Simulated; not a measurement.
Values are calculated unless marked as measured or tabulated.
Problem. Species: Hs. Configuration: [Rn] 5f14 6d6 7s2 (the NIST ground configuration). Code: a radial shooting solver on a logarithmic mesh with Libxc functionals. Model: Dirac Kohn-Sham, LDA (Slater exchange, VWN5 correlation), spin-unpolarised, spherical densities, finite nucleus; open shells fill j = l - 1/2 first; Fermi nuclear charge, rms radius 5.97 fm (estimated from 0.836 A^(1/3) + 0.57 fm). Some entries of the table are withheld. Estimate them.

orbital,occ.,eigenvalue (eV),<r^2> (bohr^2),<1/r> (bohr^-1)
1s1/2,2,-173349.6,0.0001603,169.7
2s1/2,2,-34598.49,0.002292,44.86
2p1/2,2,(1),0.001499,45.26
2p3/2,4,(2),0.002648,27.52
3s1/2,2,-9166.061,0.01505,15.88
3p1/2,2,-8710.377,0.01320,15.88
3p3/2,4,-6595.619,0.01918,11.15
3d3/2,4,-5876.607,0.01409,11.06
3d5/2,6,-5498.426,0.01562,10.30
4s1/2,2,-2555.161,0.06790,6.781
4p1/2,2,-2335.054,0.06613,6.698
4p3/2,4,-1741.427,0.09067,5.082
4d3/2,4,-1396.067,0.08666,4.916
4d5/2,6,-1296.503,0.09379,4.645
4f5/2,6,-841.7797,0.08154,4.427
4f7/2,8,-812.9446,0.08470,4.326
5s1/2,2,-632.6673,0.2666,3.124
5p1/2,2,-536.3951,0.2786,3.020
5p3/2,4,-370.9430,0.3810,2.389
5d3/2,4,-230.2672,0.4396,2.180
5d5/2,6,-206.4041,0.4781,2.067
6s1/2,2,-103.4180,1.181,1.346
6p1/2,2,(3),1.390,1.229
5f5/2,6,-44.2200,0.7422,1.648
6p3/2,4,(4),2.104,0.9550
5f7/2,8,-39.7225,0.7833,1.603
7s1/2,2,-7.7478,8.908,0.4548
6d3/2,4,-6.2723,4.738,0.6535
6d5/2,2,-4.3790,5.829,0.5935
7p1/2,0,-2.5202,16.31,0.3391
7p3/2,0,-0.8871,32.24,0.2417

Solution. 
(1) 2p1/2 eigenvalue (eV): -33659.62
(2) 2p3/2 eigenvalue (eV): -24837.24
(3) 6p1/2 eigenvalue (eV): -71.0359
(4) 6p3/2 eigenvalue (eV): -40.5335

The run behind this needed 0.3 s of wall time on one thread (processor not recorded).
